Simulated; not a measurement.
`CO[Si](F)(Cl)Cl`. Total charge 0; spin multiplicity 1.

```xyz
9

C    -0.702   -0.590    1.101
O     0.490   -0.453    0.347
Si    0.688    0.421   -0.983
F    -0.175   -0.157   -2.175
Cl    2.631    0.342   -1.500
Cl    0.083    2.337   -0.711
H    -0.462   -1.171    1.991
H    -1.467   -1.116    0.526
H    -1.086    0.387    1.405
```

Question: What are the harmonic wavenumbers in cm⁻¹ at PBE0-D4/def2-TZVP (finite differences of forces, unscaled)? (Estimate.)

Answer: the program gave: 60, 82, 128, 170, 223, 266, 323, 346, 509, 650, 822, 940, 1160, 1183, 1221, 1483, 1496, 1500, 3044, 3118, 3149.

Question: Is this a minimum?

Answer: Yes, all 21 modes are real.

Question: Give the ideal-gas thermochemistry at 298.15 K and 1 bar (rigid rotor, harmonic oscillator; point group C1, symmetry number 1).

Answer: Zero-point energy 130.8 kJ/mol; H(298) − E = 154.3 kJ/mol; entropy 380.6 J/(mol·K), of which translation 171.3, rotation 120.4, vibration 88.9; G(298) − E = 40.8 kJ/mol. Modes under 100 cm⁻¹ are hindered rotations or soft bends, so the harmonic entropy is rough.

Question: And at 400, 500, 600, 800 and 1000 K?

Answer: 
```csv
T (K),H − E (kJ/mol),S (J/mol/K),G − E (kJ/mol)
400,166.4,415.3,0.2
500,179.6,444.7,-42.8
600,193.8,470.7,-88.6
800,224.9,515.3,-187.3
1000,258.3,552.6,-294.2
```

Wall-clock times of runs on this molecule (9 atoms): PBE0-D4/def2-TZVP relaxation, 23 s; PBE0-D4/def2-TZVP vibrational analysis, 1.7 min. They ran on 4 threads (processor not recorded). The program was a development build.
